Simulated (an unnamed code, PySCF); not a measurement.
Gas-phase reaction (SMILES): C1=CO1 + 2 C (CH4) + O (H2O) -> C=C (C2H4) + 2 CO (CH4O) [methanol]; bond separation energy.

Geometries: B3LYP-D3(BJ)/def2-TZVP minima from the unnamed code. Cores are frozen in the correlated levels unless marked. No spin-orbit coupling. Non-relativistic. CBS(X,Y): correlation extrapolated as X^-3; Hartree-Fock from the larger set. Unstable Hartree-Fock reference: C1=CO1 (oxirene). Its ring is lopsided in the geometry used, with one C-O bond much longer than the other, not the symmetric ring that the formula suggests. Thermal terms are rigid-rotor harmonic-oscillator values from B3LYP-D3(BJ) frequencies (PySCF) at 298.15 K and 1 atm. 1 Eh = 627.5095 kcal/mol.

```
species     E, CCSD(T)/CBS(cc-pVTZ,cc-pVQZ) (unnamed code) (Eh)  E, B3LYP-D3(BJ)/def2-TZVPD (unnamed code + dftd3) (Eh)  H - E (Eh)  G - E (Eh)
----------  ---------------------------------------------  ------------------------------------------------  ----------  ----------
C1=CO1                                         -152.30371                                        -152.54368     0.03396     0.00371
C (CH4)                                         -40.45816                                         -40.53958     0.04840     0.02728
C=C (C2H4)                                      -78.47456                                         -78.62799     0.05494     0.03009
CO (CH4O)                                      -115.60979                                        -115.78119     0.05533     0.02827
O (H2O)                                         -76.37426                                         -76.46738     0.02495     0.00353
```

Work out ΔE and ΔH, ΔG, ΔS and the equilibrium constant at 298.15 K at the first level, then ΔH at the second.


1. ΔE = [(-78.47456) + 2×(-115.60979)] - [(-152.30371) + 2×(-40.45816) + (-76.37426)] = -0.09985 Eh = -62.7 kcal/mol at CCSD(T)/CBS(cc-pVTZ,cc-pVQZ).
2. The terms H - E add up to 0.00989 Eh, so ΔH = (-0.09985 + (0.00989))×627.5095 = -56.5 kcal/mol.
3. The terms G - E add up to 0.02483 Eh, so ΔG = -47.1 kcal/mol, and ΔS = (0.00989 - (0.02483))×627509.5/298.15 = -31.4 cal/(mol K).
4. log10 K = -ΔG/(RT ln 10) = 34.5, with RT ln 10 = 1.3642 kcal/mol.
5. With ΔH and ΔS taken as constant, ΔG changes sign near ΔH/ΔS = 1800 K, a rough figure that leaves out heat capacities.
6. At B3LYP-D3(BJ)/def2-TZVPD the same steps give ΔE = -62.8 and ΔH = -56.6 kcal/mol, close to the first level.
7. These values are not checked against measurement here, since the tables used lack a sound gas-phase enthalpy of formation for at least one species.
